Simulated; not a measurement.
Compare A (`[CH3][Ge]([OH])([F])[F]`) with its isomer B (`FC(F)[O][GeH3]`).

Calculated with an electronic-structure code (gas phase, PBE0-D4/def2-TZVP geometries, no zero-point term in ΔE). CBS: MP2 limit from def2 TZ/QZ plus the TZ coupled-cluster correction, frozen cores. Functionals use def2-TZVPP. B3LYP here is the variant with VWN-RPA as its local correlation; programs differ in this. For Ge outer-core shells are correlated without core-valence functions, which leaves a few kJ/mol of doubt a bond. Scalar relativity is left out up to krypton. Each species was taken in one conformer, which may not be the lowest.

(1) Which is lower in electronic energy at CCSD(T)/CBS, and by how much? (An estimate is asked.)

(2) Give E(B) − E(A) in kcal/mol with B3LYP, B3LYP-D4, HF/def2-TZVPP, r2SCAN-D4, B2PLYP, BLYP-D4, CCSD(T)/def2-TZVPP. (Estimate.)

(3) Does the order hold for the free energy at 298.15 K (harmonic terms from PBE0-D4)? (Best estimate.)

Largest T1 diagnostic: 0.012.

Results:

(1) The program gave: A, by 76.9 kcal/mol.

(2) Computed: B3LYP 71.8, B3LYP-D4 72.0, HF/def2-TZVPP 71.9, r2SCAN-D4 72.6, B2PLYP 75.1, BLYP-D4 71.3, CCSD(T)/def2-TZVPP 75.1. None reverses the order clearly.

(3) The calculation gave: Yes: G(B) − G(A) = +74.3 kcal/mol, for one conformer each. Modes under 60 cm⁻¹, often nearly free rotors, make the harmonic entropy too high.

From BLYP to BHLYP (50 % exact exchange), in def2-TZVPP and without D4, E(B) − E(A) moves by +1.4 kcal/mol. Leaving LDA and LC-ωPBE aside and taking each functional with its dispersion term where it has one, the values, not all of them listed here, spread over 5.5 kcal/mol, from PBE-D4 to B2PLYP. LDA lies −5.8 kcal/mol from PBE without D4.

Wall times of runs on species here (9 atoms): BLYP-D4/def2-TZVPP single point (2 runs), 1.5 to 1.8 s each; LC-wPBE/def2-TZVPP single point, 2.1 s; PBE0-D4/def2-TZVPP single point (2 runs), 2.6 to 2.7 s each; B3LYP-D4/def2-TZVPP single point (2 runs), 3.8 to 3.9 s each; PBE0-D4/def2-TZVP relaxation (2 runs), 28 to 34 s each; CCSD(T)/def2-TZVPP single point (2 runs), 2.4 to 3.3 min each. They ran on 4 threads of Arm Neoverse V2 (where recorded). Some hosts were shared with other jobs. The program was a development build.
